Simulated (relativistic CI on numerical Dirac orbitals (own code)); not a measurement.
## Ac52+: computed level list

Computed by Dirac-Coulomb-Breit CI, separate exchange-only KLI orbitals for each configuration, a model potential for QED, unscaled Slater integrals (own radial code, finite nucleus).

Configurations in the expansion (outside the closed core [Ar] 3d10): 4s2 4p6 4d, 4s2 4p6 4f, 4s2 4p5 4d2, 4s2 4p5 4d 4f, 4s 4p6 4d2, 4s 4p6 4d 4f, 4s2 4p6 5s, 4s2 4p6 5p, 4p6 4d3, 4p5 4d4, 4p5 4d3 4f, 4s 4p6 4f2, 4s 4p5 4f3, 4p6 4f3. Double excitations out of closed p, d and f shells are left out; levels of such configurations are missing from the list, as are those of other unlisted configurations, and high levels can miss mixing partners.

The lowest level is 4s2 4p6 4d 2D_3/2, with 100 % of that term; Hund's rules for 4s2 4p6 4d give 2D with J = 3/2, in agreement.

```
No.  Configuration  Term     J   E (Ry)    %  Next component (%)  Landé g             jj configuration (%)
  1     4s2 4p6 4d    2D   3/2   0.0000  100                        0.792                      4d3/2 (100)
  2     4s2 4p6 4d    2D   5/2   3.7611  100                        1.193                      4d5/2 (100)
  3    4s2 4p5 4d2   4D°   3/2  15.3172   38              25 4F°    0.961             4p3/2^3 4d3/2^2 (99)
  4    4s2 4p5 4d2   4D°   1/2  15.4454   82              16 2P°    0.147             4p3/2^3 4d3/2^2 (94)
  5    4s2 4p5 4d2   4F°   5/2  15.6719   34              24 2D°    1.009             4p3/2^3 4d3/2^2 (97)
  6    4s2 4p5 4d2   2G°   7/2  15.7962   34              29 4G°    1.019             4p3/2^3 4d3/2^2 (99)
  7    4s2 4p5 4d2   2P°   3/2  16.6176   32              22 4P°    1.327             4p3/2^3 4d3/2^2 (97)
  8    4s2 4p5 4d2   4D°   5/2  18.7873   48              22 4P°    1.283         4p3/2^3 4d3/2 4d5/2 (99)
  9    4s2 4p5 4d2   4G°   9/2  19.0765   70              19 2G°    1.170        4p3/2^3 4d3/2 4d5/2 (100)
 10    4s2 4p5 4d2   4F°   7/2  19.1553   40              35 4D°    1.254         4p3/2^3 4d3/2 4d5/2 (97)
 11    4s2 4p5 4d2   4D°   3/2  19.3634   46              34 2D°    1.093         4p3/2^3 4d3/2 4d5/2 (97)
 12    4s2 4p5 4d2   4P°   5/2  19.4059   38              35 2F°    1.204         4p3/2^3 4d3/2 4d5/2 (98)
 13    4s2 4p5 4d2   2H°  11/2  19.5145   70              30 4G°    1.137         4p3/2^3 4d3/2 4d5/2 (99)
 14    4s2 4p5 4d2   2G°   7/2  19.5836   45              30 2F°    1.067         4p3/2^3 4d3/2 4d5/2 (99)
 15    4s2 4p5 4d2   2S°   1/2  19.7997   33              31 4P°    1.635         4p3/2^3 4d3/2 4d5/2 (99)
 16    4s2 4p5 4d2   2F°   7/2  20.0448   34              29 2G°    1.140         4p3/2^3 4d3/2 4d5/2 (98)
 17    4s2 4p5 4d2   4D°   5/2  20.0864   45              40 2D°    1.230         4p3/2^3 4d3/2 4d5/2 (98)
 18    4s2 4p5 4d2   4S°   3/2  20.2199   35              30 2D°    1.443         4p3/2^3 4d3/2 4d5/2 (98)
 19    4s2 4p5 4d2   2G°   9/2  20.3011   63              20 2H°    1.100         4p3/2^3 4d3/2 4d5/2 (99)
 20    4s2 4p5 4d2   2F°   5/2  20.7184   53   34 4s2 4p6 4f 2F°    0.876         4p3/2^3 4d3/2 4d5/2 (63)
 21    4s2 4p5 4d2   2D°   3/2  21.4631   42              28 4F°    0.862         4p3/2^3 4d3/2 4d5/2 (96)
 22    4s2 4p5 4d2   2P°   1/2  22.1021   73              20 4D°    0.648         4p3/2^3 4d3/2 4d5/2 (92)
 23     4s2 4p6 4f   2F°   7/2  22.7905   41  29 4s2 4p5 4d2 2F°    1.193             4p3/2^3 4d5/2^2 (59)
 24    4s2 4p5 4d2   4G°  11/2  22.8220   70              30 2H°    1.212             4p3/2^3 4d5/2^2 (99)
 25    4s2 4p5 4d2   2D°   5/2  23.1030   53              18 4P°    1.209             4p3/2^3 4d5/2^2 (99)
 26    4s2 4p5 4d2   4F°   9/2  23.3031   48              43 2G°    1.195             4p3/2^3 4d5/2^2 (99)
 27    4s2 4p5 4d2   2P°   1/2  23.7001   58              28 2S°    1.122             4p3/2^3 4d5/2^2 (98)
 28    4s2 4p5 4d2   2F°   7/2  23.8872   40              30 4D°    1.208             4p3/2^3 4d5/2^2 (77)
 29     4s2 4p6 4f   2F°   5/2  23.9259   62  27 4s2 4p5 4d2 2F°    0.869                       4f5/2 (62)
 30    4s2 4p5 4d2   2P°   3/2  24.6546   57              23 2D°    1.276             4p3/2^3 4d5/2^2 (99)
 31     4s2 4p6 4f   2F°   7/2  25.2821   34  25 4s2 4p5 4d2 2F°    1.128             4p3/2^3 4d5/2^2 (60)
 32    4s2 4p5 4d2   2P°   3/2  25.5978   52              16 2D°    1.300             4p3/2^3 4d5/2^2 (95)
 33    4s2 4p5 4d2   2D°   5/2  25.7787   51              16 4D°    1.157             4p3/2^3 4d5/2^2 (93)
 34    4s2 4p5 4d2   4G°   5/2  34.1016   47              41 2F°    0.754       4p1/2 4p3/2^4 4d3/2^2 (98)
 35    4s2 4p5 4d2   2P°   1/2  35.8863   55              32 4D°    0.647       4p1/2 4p3/2^4 4d3/2^2 (98)
 36    4s2 4p5 4d2   2D°   3/2  36.4174   58              25 4F°    0.783       4p1/2 4p3/2^4 4d3/2^2 (96)
 37  4s2 4p5 4d 4f    4G   5/2  36.9268   86               11 2F    0.615         4p3/2^3 4d3/2 4f5/2 (99)
 38    4s2 4p5 4d2   4G°   7/2  37.4499   48              23 2G°    1.013  4p1/2 4p3/2^4 4d3/2 4d5/2 (100)
 39    4s2 4p5 4d2   2D°   5/2  37.5344   27              21 4F°    1.056   4p1/2 4p3/2^4 4d3/2 4d5/2 (99)
 40  4s2 4p5 4d 4f    4G   7/2  37.6207   46               28 4H    0.901         4p3/2^3 4d3/2 4f5/2 (90)
 41  4s2 4p5 4d 4f    2I  11/2  37.6678   45               33 4I    0.970        4p3/2^3 4d3/2 4f5/2 (100)
 42    4s2 4p5 4d2   4D°   3/2  37.7236   42              26 2D°    1.159   4p1/2 4p3/2^4 4d3/2 4d5/2 (99)
 43  4s2 4p5 4d 4f    4F   3/2  37.7256   44               25 2D    0.746         4p3/2^3 4d3/2 4f5/2 (95)
 44    4s2 4p5 4d2   4P°   1/2  37.7903   47              28 4D°    1.753  4p1/2 4p3/2^4 4d3/2 4d5/2 (100)
 45  4s2 4p5 4d 4f    4D   1/2  37.8983   66               29 2P    0.280         4p3/2^3 4d3/2 4f5/2 (97)
```

Energies count from the lowest computed level; ° marks odd parity. Filled j subshells are mostly left out of the jj labels.

The mean weight of the leading LS term, summed over parents, in these 45 levels is 52 %, and that of the leading jj configuration (from the same eigenvectors) 94 %, so jj coupling describes them better and the LS labels are nominal.

At this charge energies of transitions that change n are usually good to better than 1 %, and those within a shell (Δn = 0) to a few per cent.

LS names give the leading component of a level, which can be under half, so a name can repeat, a term be missing and a line seem to break the LS rules.

The run behind this took 2.6 s of wall time on one thread of Arm Neoverse N1. The host was shared with other jobs.
